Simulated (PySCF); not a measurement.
Species: C₃H₁₀AsNSi.
Geometry (GFN2-xTB, Å), atoms numbered from 1 in this order:
```
atom  x, y, z in Å
C1     0.7411    2.1942    0.3750
C2     1.3098    1.0155    0.1681
C3     0.9512    0.1051   -0.9433
Si4   -0.5031   -1.0171   -0.3837
N5     0.1601   -2.0955    0.7961
As6   -2.0541    0.2824    0.7595
H7     1.0061    2.8204    1.2098
H8     0.0199    2.6008   -0.3207
H9     2.0431    0.6393    0.8698
H10    1.8056   -0.4971   -1.2433
H11    0.6169    0.6766   -1.8089
H12   -0.9747   -1.7124   -1.6108
H13    0.9636   -2.6551    0.5584
H14   -0.4789   -2.6415    1.3527
H15   -2.4559    1.0025   -0.4933
H16   -3.1584   -0.7093    0.5057
```

The closed-shell SCF was solved with PySCF and density fitting under several settings on one GFN2-xTB geometry (grid level 2 and gas phase unless stated).

```tsv
settings	basis functions	SCF cycles	E (Eh)	HOMO (eV)	LUMO (eV)	dipole (D)
PBE0/pcSseg-1	183	12	-2699.5934	-6.84	0.03	1.76
PBE0/def2-SVPD	222	12	-2699.3839	-6.85	-0.13	1.58
BP86/3-21G, energy threshold 1e-11 Eh	91	14	-2687.4707	-5.20	-0.48	1.94
```

Estimate the rows for these settings: (1) OLYP/STO-3G, energy threshold 1e-06 Eh; (2) PBE0/def2-SVPD, start guess sap.

```tsv
settings	basis functions	SCF cycles	E (Eh)	HOMO (eV)	LUMO (eV)	dipole (D)
OLYP/STO-3G, energy threshold 1e-06 Eh	57	8	-2670.3310	-1.85	2.79	2.38
PBE0/def2-SVPD, start guess sap	222	17	-2699.3839	-6.85	-0.13	1.58
```

Over all rows, what range does the HOMO–LUMO gap span?

From 4.64 eV (OLYP/STO-3G, energy threshold 1e-06 Eh) to 6.87 eV (PBE0/pcSseg-1). The functional of the narrowest has no exact exchange, that of the widest 25 % exact exchange.

Compare two rows with the functional PBE0: PBE0/pcSseg-1 and PBE0/def2-SVPD. Which energy is lower, and by how much?

PBE0/pcSseg-1 (183 functions) lies 0.2095 Eh or 131 kcal/mol below PBE0/def2-SVPD (222 functions). The smaller set gives the lower energy; the two sets aren't nested, so the variational bound doesn't order them by size.

Whole jobs, the steps after the SCF included, on one thread of an Arm Neoverse V1, no GPU (shared host):

| settings | work after the SCF | wall time | peak memory |
| --- | --- | --- | --- |
| PBE0/pcSseg-1 | shieldings, charges and field gradients | 26 s | 0.84 GiB |
| PBE0/def2-SVPD | 6 singlets by full TDDFT, 2 Tamm–Dancoff triplets, polarisability | 37 s | 0.95 GiB |
| BP86/3-21G, energy threshold 1e-11 Eh | shieldings | 13 s | 0.51 GiB |
| OLYP/STO-3G, energy threshold 1e-06 Eh | shieldings | 7.3 s | 0.51 GiB |
| PBE0/def2-SVPD, start guess sap | 25 singlets by full TDDFT, 2 Tamm–Dancoff triplets, polarisability | 72 s | 0.95 GiB |

Cycle counts include a coarse-grid stage where the run had one.

One conformer stands for the species.
